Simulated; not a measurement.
Calculated with an electronic-structure code (gas phase, PBE0-D4/def2-TZVP geometries, no zero-point term in ΔE). CCSD(T)/CBS is the MP2 limit (def2-TZVPP, def2-QZVPP) plus CCSD(T) − MP2 in def2-TZVPP, frozen cores. Functionals use def2-TZVPP. B3LYP here is the variant with VWN-RPA as its local correlation; programs differ in this. def2 core potentials past Kr. For Sb outer-core shells are correlated without core-valence functions, which leaves a few kJ/mol of doubt a bond. Each species was taken in one conformer, which may not be the lowest.

Reaction (substitution at a C–C bond): `CC[O][SbH][SiH3]` + `BSC(O)O` → `BSC(O)OC` + `C[O][SbH][SiH3]`

```
             level  ΔE (kcal/mol)  difference from CCSD(T)/CBS
            PBE-D4           12.5                         -0.9
         r2SCAN-D4           12.7                         -0.7
           PBE0-D4           13.0                         -0.4
          B3LYP-D4           11.6                         -1.8
           ωB97X-V           12.1                         -1.3
           ωB97M-V           12.8                         -0.6
            B2PLYP           12.6                         -0.8
               PBE           12.9                         -0.5
            r2SCAN           12.8                         -0.6
              PBE0           13.3                         -0.1
             B3LYP           12.2                         -1.2
     HF/def2-TZVPP           11.9                         -1.5
    MP2/def2-TZVPP           13.7                          0.3
SCS-MP2/def2-TZVPP           12.8                         -0.6
   CCSD/def2-TZVPP           13.0                         -0.4
CCSD(T)/def2-TZVPP           12.9                         -0.5
     HF/def2-QZVPP           11.9                         -1.5
    MP2/def2-QZVPP           13.9                          0.5
SCS-MP2/def2-QZVPP           13.1                         -0.3
      HF/CBS(def2)           11.9                         -1.5
     MP2/CBS(def2)           14.2                          0.8
    CCSD/CBS(def2)           13.5                          0.1
       CCSD(T)/CBS           13.4                            0
```

Largest T1 diagnostic among the species: 0.014.

In def2-TZVPP, CCSD(T) changes the Hartree–Fock value by +1.0 kcal/mol (the triples alone add −0.1 kcal/mol) and MP2 changes it by +1.8 kcal/mol.

CCSD(T)/CBS has its own doubt, a few kJ/mol and more with outer-core shells, so smaller differences from it don't rank the levels.

Wall times of runs on species here (10 to 14 atoms): PBE-D4/def2-TZVPP single point (4 runs), 2.3 to 6 s each on 2 to 4 threads, plus one NVIDIA H100 GPU for 2 of the runs; r2SCAN-D4/def2-TZVPP single point (4 runs), 2.8 to 6 s each on 2 to 4 threads, plus one NVIDIA H100 GPU for 2 of the runs; wB97X-V/def2-TZVPP single point (4 runs), 3.2 to 13 s each on 2 to 4 threads, plus one NVIDIA H100 GPU for 2 of the runs; B97M-V/def2-TZVPP single point, 12 s on 4 threads; PBE0-D4/def2-TZVP relaxation (4 runs), 30 to 68 s each on 2 to 4 threads, plus one NVIDIA H100 GPU for 2 of the runs; PBE0-D4/def2-TZVP vibrational analysis, 2.7 min on 4 threads. They ran on AMD EPYC 7R13 or Arm Neoverse V1. The hosts and some GPUs were shared with other jobs. The program was a development build.
